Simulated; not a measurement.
Coupled-cluster diagnostics for PdI₂.

Geometry of the singlet (r2SCAN-D4/def2-TZVP):

```xyz
3

Pd    1.407    0.640   -1.501
I    -2.097   -0.392    0.852
I     0.690   -0.247    0.649
```

In the def2 sets I, Pd take a core potential; there is no spin–orbit coupling. Correlated methods freeze 8 core orbitals; core or outer-core shells of Pd, I are correlated, in sets that lack core-valence functions. In the singlet, I2 and I3 lie 2.80 Å apart (atoms count from 1), so these atoms are partly bonded to each other. Another isomer (triplet) lies 0.84 eV lower at PBE0-D4/def2-TZVP; other spin states weren't run for this one.

Q: Estimate the CCSD(T) correlation energy, the shares of MP2 and (T), T1 and the reference's ⟨S²⟩ for: charge 0, singlet, own geometry in def2-TZVPP; and the rough time on 4 threads of Arm Neoverse N1 on a shared host.

A: 
```json
{"state": "charge 0, singlet, own geometry", "basis": "def2-TZVPP", "correlation (eV)": "-43.975", "MP2 share (%)": "103.7", "(T) share (%)": "3.1", "T1": "0.023", "⟨S²⟩ (pure)": "0.00 (0.00)", "wall time": "57 s", "remarks": "restricted SCF unstable"}
```
Customary marks for T1 are 0.02 (closed shells), 0.045 (open shells) and about 0.05 (3d metals). T1 exceeds 0.02 in 1 of 1 rows and 0.045 in 0; the higher it lies, the less the single-reference result can be trusted.
